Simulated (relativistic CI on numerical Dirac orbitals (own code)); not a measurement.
Bh17+: sensitivity of the levels to the model

Base calculation: Dirac-Coulomb-Breit CI, orbitals from a KLI potential per configuration, model QED (radiative potential, 1s self-energy scaled to tabulated hydrogen-like ionisation energies), unscaled Slater integrals.

Configurations in the expansion (outside the closed core [Xe] 4f14 5d10 6p6): 5f⁴6s², 5f⁶, 5f⁵6s, 5f³6s²5g, 5f²6s²6d², 5f³6s²6d, 5f³6s²7s, 5f³6s²6f, 5f²6s²7s², 5f⁴7s². Levels of other configurations are missing.

Variants: (1) P86 correlation estimate; (2) Breit term removed; (3) QED terms removed. Shifts of the energy above 5f⁴6s² ⁵I4, in cm⁻¹, for the lowest level and the first level of each name with at least 55 % of one term (blank where a level changes its place among those of its configuration and J or its character, or is not in the variant):

| Level | Base | Δ(1) | Δ(2) | Δ(3) |
| --- | --- | --- | --- | --- |
| 5f⁴6s² ⁵I4 | 0.0 | 0.0 | 0.0 | 0.0 |
| 5f⁴6s² ⁵I5 | 30626.8 | +0.3 | +1241.1 | -135.7 |
| 5f⁴6s² ⁵F1 | 47120.8 | 0.0 | +957.2 | -126.6 |
| 5f⁴6s² ⁵D1 | 87137.0 | -1.1 | +976.1 | -135.8 |
| 5f⁴6s² ³P1 | 97780.6 | 0.0 | +2219.6 | -265.7 |
| 5f⁴6s² ³M9 | 102393.4 | -0.4 | +3026.7 | -267.8 |
| 5f⁴6s² ³L8 | 102838.9 | -0.3 | +2955.8 | -273.4 |
| 5f⁴6s² ³I6 | 107906.4 | -0.4 | +2633.6 | -268.4 |
| 5f⁴6s² ³M10 | 119318.8 | -0.7 | +3382.8 | -282.3 |
| 5f⁴6s² ³L9 | 142900.3 | -0.1 | +4251.7 | -413.4 |

At this charge energies of transitions that change n are usually good to better than 1 %, and those within a shell (Δn = 0) to a few per cent. Terms inside the open d or f shell come out 10 to 20 % too wide with unscaled integrals.

LS names give the leading component of a level, which can be under half, so a name can repeat, a term be missing and a line seem to break the LS rules.

Timing: 4 timed runs behind this needed 1.3 to 1.8 s of wall time each, on one thread (processor not recorded).
